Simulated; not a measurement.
Program: an electronic-structure code. Geometries: PBE0-D4/def2-TZVP. ΔE: electronic, gas phase. CCSD(T)/CBS adds triple-zeta CCSD(T) − MP2 to the extrapolated MP2 energy (def2 sets, frozen cores). This one scheme is used for every species. DFT in def2-TZVPP. B3LYP here is the variant with VWN-RPA as its local correlation; programs differ in this. Each species was taken in one conformer, which may not be the lowest.

Consider the cleavage of the Si–Si bond: `C[Si]([AlH2])([SiH3])Cl` + `NBF` → `FBN[SiH3]` + `C[SiH]([AlH2])Cl`.

**Question.** Is it downhill or uphill in electronic energy at CCSD(T)/CBS, and by how much? (Estimate.)

**Answer.** Computed: Downhill: ΔE = -8.4 kcal/mol.

**Question.** What do these levels give: B3LYP-D4, B2PLYP, r2SCAN, MP2/def2-QZVPP, HF/CBS(def2), MP2/CBS(def2)? (An estimate is asked.)

**Answer.** The program gave: B3LYP-D4 -7.1, B2PLYP -9.1, r2SCAN -6.6, MP2/def2-QZVPP -9.6, HF/CBS(def2) -14.3, MP2/CBS(def2) -9.4 kcal/mol.

Largest T1 diagnostic among the species: 0.012.

From PBE to PBE0 (25 % exact exchange), in def2-TZVPP and without D4, ΔE moves by −1.7 kcal/mol. The D4 term adds +1.4 kcal/mol with B3LYP and +0.9 kcal/mol with PBE0; it sums over pairs of atoms, weighted by their polarisabilities, and B3LYP, whose exchange is more repulsive, gets the larger term. In def2-TZVPP, CCSD(T) changes the Hartree–Fock value by +5.4 kcal/mol (the triples alone add +0.9 kcal/mol) and MP2 changes it by +4.3 kcal/mol.

Wall times of runs on species here (6 to 13 atoms): PBE0-D4/def2-TZVPP single point (4 runs), 0.45 to 6 s each; CCSD(T)/def2-TZVPP single point (4 runs), 3.1 s to 15 min each. They ran on 2 to 4 threads of Arm Neoverse V1 or Intel Xeon 6975P-C (where recorded). Some hosts were shared with other jobs. The program was a development build.
